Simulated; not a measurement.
Species: Po2+. Configuration: [Hg] 6p2.

Calculated with a radial shooting solver on a logarithmic mesh with Libxc functionals: scalar-relativistic Kohn-Sham, PBEsol, spin-unpolarised, spherical densities, point nucleus.

Energy parts (eV):
part                       energy
total                  -603709.97
kinetic                 687534.90
electron-nucleus      -1509906.14
Hartree                 229449.25
exchange-correlation    -10787.98

Orbitals (lengths in bohr, moments of r in powers of bohr):
| orbital | occ. | eigenvalue (eV) | <1/r> |
|---|---|---|---|
| 1s | 2 | -93277.58 | 105.4 |
| 2s | 2 | -16850.23 | 24.75 |
| 2p | 6 | -14373.36 | 21.54 |
| 3s | 2 | -4103.367 | 9.166 |
| 3p | 6 | -3398.517 | 8.239 |
| 3d | 10 | -2702.446 | 7.717 |
| 4s | 2 | -968.1141 | 3.960 |
| 4p | 6 | -737.2821 | 3.545 |
| 4d | 10 | -477.2041 | 3.193 |
| 4f | 14 | -191.6340 | 2.814 |
| 5s | 2 | -190.3192 | 1.695 |
| 5p | 6 | -124.5312 | 1.455 |
| 5d | 10 | -51.4773 | 1.122 |
| 6s | 2 | -34.0717 | 0.6530 |
| 6p | 2 | -21.2175 | 0.5116 |
| 7s | 0 | -10.4992 | 0.2803 |

The highest occupied level is 6p at -21.217 eV. For comparison, the ionisation energy in NIST's Atomic Spectra Database is 27 eV (semi-empirical). In exact Kohn-Sham theory the highest level is minus the ionisation energy, but local and semilocal functionals leave it too shallow, through self-interaction and a potential that decays too fast; potentials with the right tail come closer. Summed over all electrons, <r^2> = 52.30 bohr^2, which gives a Langevin (diamagnetic) susceptibility term of -41.4 x 10^-6 cm^3/mol. The density falls to 0.001 e/bohr^3 at r = 4.01 bohr.

Beside tabulated values, note that spin-unpolarised runs miss the spin-polarisation part of the exchange energy of open shells, and scalar-relativistic runs lack spin-orbit coupling.

The run behind this needed 0.2 s of wall time on one thread (processor not recorded).
